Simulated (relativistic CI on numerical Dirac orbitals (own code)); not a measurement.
# Radial parameters of Bh LXXXVI

Computed by Dirac-Coulomb-Breit CI, separate exchange-only KLI orbitals for each configuration, a model potential for QED, unscaled Slater integrals (own radial code, finite nucleus).

Slater integrals F^k, G^k are unscaled and averaged over j, outside the closed core [Ne]; ζ comes from projecting the Hamiltonian with its Breit term on Σ l·s of the shell.

- 3s2 3p6 3d4: F^2(3d,3d) = 951310, F^4(3d,3d) = 614520, ζ(3d) = 1.32e+06 cm⁻¹; <r>(3d) = 0.1073, <r^2>(3d) = 0.01332 (bohr units).
- 3s2 3p5 3d5: ζ(3p) = 1.1786e+07, F^2(3d,3d) = 950710, F^4(3d,3d) = 614110, F^2(3p,3d) = 831170, G^1(3p,3d) = 885310, G^3(3p,3d) = 587680, ζ(3d) = 1.3143e+06 cm⁻¹; <r>(3p) = 0.1162, <r^2>(3p) = 0.01585, <r>(3d) = 0.1073, <r^2>(3d) = 0.01334 (bohr units).
- 3s2 3p4 3d6: F^2(3p,3p) = 811010, ζ(3p) = 1.1787e+07, F^2(3d,3d) = 950090, F^4(3d,3d) = 613680, F^2(3p,3d) = 830910, G^1(3p,3d) = 885400, G^3(3p,3d) = 587640, ζ(3d) = 1.3085e+06 cm⁻¹; <r>(3p) = 0.1162, <r^2>(3p) = 0.01586, <r>(3d) = 0.1074, <r^2>(3d) = 0.01335 (bohr units).

Q: Give the Racah parameters of the d shell in 3s2 3p6 3d4.

A: B = F²/49 − 5F⁴/441 = 12447 cm⁻¹ and C = 35F⁴/441 = 48771 cm⁻¹.

Averages of the first 10 configurations, taken without configuration mixing, which lowers the lowest level and can move excited configurations by several eV; other configurations of the list can lie among them:

```csv
Configuration,Parity,States,Average energy above the lowest level (eV)
3s2 3p6 3d4,even,210,994.4
3s2 3p5 3d5,odd,1512,2486.7
3s2 3p4 3d6,even,3150,3992.6
3s 3p6 3d5,even,504,4367.7
3p6 3d6,even,210,7759.7
3s 3p5 3d6,odd,2520,5857.3
3s2 3p6 3d3 4s,even,240,5287.8
3s2 3p6 3d3 4p,odd,720,6013.0
3s2 3p6 3d3 4d,even,1200,6605.2
3s2 3p5 3d4 4s,odd,2520,6766.0
```

Time and hardware: the calculation behind this needed 1.3 s of wall time on one thread (processor not recorded).
